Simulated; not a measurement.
Np III, 91 electrons, occupied as [Hg] 5f5 6p4 6d2 (not the ground configuration). Method: Dirac Kohn-Sham, revPBE, spin-unpolarised, spherical densities, finite nucleus; open shells fill j = l - 1/2 first; Fermi nuclear charge, rms radius 5.7436 fm; computed with a radial shooting solver on a logarithmic mesh with Libxc functionals.

Normalised radial functions P(r) = r R(r) (large component), r in bohr:

```
   r/bohr * 7s1/2 (the largest magnitude, 0.643, reaches the edge; | marks zero)
 0.001181                             |*
 0.001626                             | *
 0.002221                             | *
 0.003034                             | *
 0.004179                             | *
 0.005709                             | *
 0.007799                             | *
  0.01074                             |*
  0.01467                             *
  0.02004                            *|
   0.0276                          *  |
  0.03771                          *  |
  0.05152                           * |
  0.07095                             | *
  0.09693                             |   *
   0.1324                             |  *
   0.1824                          *  |
   0.2491                       *     |
   0.3403                            *|
   0.4687                             |       *
   0.6403                             |     *
   0.8748                     *       |
    1.205               *             |
    1.646                           * |
    2.248                             |                 *
    3.096                             |                          *
     4.23                             |                    *
    5.779                             |        *
    7.958                             | *
    10.87                             *
```

7s1/2 (empty): eigenvalue -15.476 eV, 6 radial nodes at r = 0.0151, 0.0623, 0.160, 0.350, 0.743, 1.70 bohr, <r> = 3.46 bohr, 90 % of the charge inside 4.92 bohr.

Run time: the run behind this needed 0.32 s on one thread of Arm Neoverse N1. The host was shared with other jobs, which can slow a run.
